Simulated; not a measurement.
```yaml
crystal:
  periodic: [false, false, false]
  atoms:
    - {symbol: O, position_ang: [0.078030, 0.072966, 1.669220]}
    - {symbol: C, position_ang: [0.051277, -0.710717, 0.482335]}
    - {symbol: Al, position_ang: [-0.257442, 0.362572, -1.128845]}
    - {symbol: F, position_ang: [-0.836781, -0.255179, -2.536238]}
    - {symbol: Cl, position_ang: [0.219420, 2.396547, -1.061437]}
    - {symbol: H, position_ang: [0.655140, 0.829143, 1.537360]}
    - {symbol: H, position_ang: [0.955634, -1.330415, 0.385989]}
    - {symbol: H, position_ang: [-0.773078, -1.421917, 0.595717]}
basis:
  gaussian: {orbitals: aug-cc-pVDZ}
hamiltonian: {xc: {name: B97}}
output: {forces: true}
```

```sh
$ dft run in.yaml --threads 2 --pin off --events-out ev --progress --plain --max-ram 4352MiB
```

Output, abridged:

```
Functional definition: B97
1456 factors; integrals over basis functions are off by at most 7.4e-4 eV
mean field evaluation 1: about -24960.6279 eV, gradient 6.6e1 eV
mean field evaluation 2: about -24946.1495 eV, gradient 1.1e2 eV
mean field evaluation 4: about -24969.3403 eV, gradient 5.3e0 eV
mean field evaluation 8: about -24969.4416 eV, gradient 4.0e-1 eV
mean field evaluation 16: about -24969.4420 eV, gradient 9.1e-5 eV
mean field -24969.44201216 eV, -917.6100690512 hartree, gradient 3.7e-5 eV, S^2 0.000000; 0 other end points of the search recorded, 0 dependent functions left out
reference -24969.44205243 eV, -917.6100705311 hartree; 28, 28 occupied and 122, 122 virtual orbitals, 1456 factors
Total energy: -24969.44205243 eV, -917.6100705311 hartree
Atom 0 at     0.078030     0.072966     1.669220 Å, force    -0.074836     0.096481     0.428820 eV/Å
Atom 1 at     0.051277    -0.710717     0.482335 Å, force    -0.003224    -0.108689    -0.164978 eV/Å
Atom 2 at    -0.257442     0.362572    -1.128845 Å, force     0.179160    -0.123429     0.622325 eV/Å
Atom 3 at    -0.836781    -0.255179    -2.536238 Å, force    -0.383165    -0.401433    -0.931723 eV/Å
Atom 4 at     0.219420     2.396547    -1.061437 Å, force     0.159271     0.722701    -0.007585 eV/Å
Atom 5 at     0.655140     0.829143     1.537360 Å, force     0.106177     0.157591     0.023680 eV/Å
Atom 6 at     0.955634    -1.330415     0.385989 Å, force     0.238913    -0.155760    -0.022249 eV/Å
Atom 7 at    -0.773078    -1.421917     0.595717 Å, force    -0.222297    -0.187463     0.051710 eV/Å
Dipole moment:     0.188720    -0.145682     0.064785 e Å
```

Run time 12 s (2 threads of an Arm Neoverse V1 on a shared host); peak host memory 0.45 GiB.
